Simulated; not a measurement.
All-electron atom: Fr V in [Xe] 4f14 5d10 6p3 7s2 (not the ground configuration).

All-electron calculation, scalar-relativistic Kohn-Sham, XLYP, spin-polarised, spherical densities, finite nucleus; open shells are filled with parallel spins first (spin-orbit coupling, left out, can overturn this in heavy ions); Fermi nuclear charge, rms radius 5.6951 fm. Program: a radial shooting solver on a logarithmic mesh with Libxc functionals.

Energy parts (eV):
part                       energy
total                  -659716.30
kinetic                 758900.96
electron-nucleus      -1652174.38
Hartree                 245210.91
exchange-correlation    -11653.79

Orbitals (lengths in bohr, moments of r in powers of bohr):
orbital,occ.,eigenvalue (eV),<1/r>
1s up,1,-101377.7,111.3
1s down,1,-101377.6,111.3
2s up,1,-18591.93,26.21
2s down,1,-18591.88,26.21
2p up,3,-15732.35,22.51
2p down,3,-15732.26,22.51
3s up,1,-4626.337,9.698
3s down,1,-4626.265,9.698
3p up,3,-3819.987,8.640
3p down,3,-3819.906,8.640
3d up,5,-3057.749,8.065
3d down,5,-3057.673,8.065
4s up,1,-1159.306,4.208
4s down,1,-1159.185,4.208
4p up,3,-895.2313,3.748
4p down,3,-895.1035,3.748
4d up,5,-608.5411,3.381
4d down,5,-608.3996,3.381
4f up,7,-297.3330,3.020
4f down,7,-297.1794,3.021
5s up,1,-274.1714,1.844
5s down,1,-273.8312,1.844
5p up,3,-195.8723,1.594
5p down,3,-195.5139,1.595
5d up,5,-109.2594,1.288
5d down,5,-108.6253,1.295
6p up,3,-55.6387,0.6714
6p down,0,-52.9447,0.6683
7s up,1,-30.4926,0.4015
7s down,1,-30.3642,0.3917

The highest occupied level is 7s down at -30.364 eV. The configuration is held as typed, so some empty levels lie below it. The spin density at the nucleus is 18.52 e/bohr^3 (1s -2.86, 2s 1.01, 3s 1.11, 4s 0.62, 5s 1.09, 7s 17.56). Summed over all electrons, <r^2> = 59.62 bohr^2, which gives a Langevin (diamagnetic) susceptibility term of -47.2 x 10^-6 cm^3/mol. Spin moment in Bohr magnetons: 3. The electron density at the nucleus is 4.461e+06 e/bohr^3 (large components only). The density falls to 0.001 e/bohr^3 at r = 4.63 bohr.

Run time: the run behind this took 0.31 s of wall time on one thread (processor not recorded).
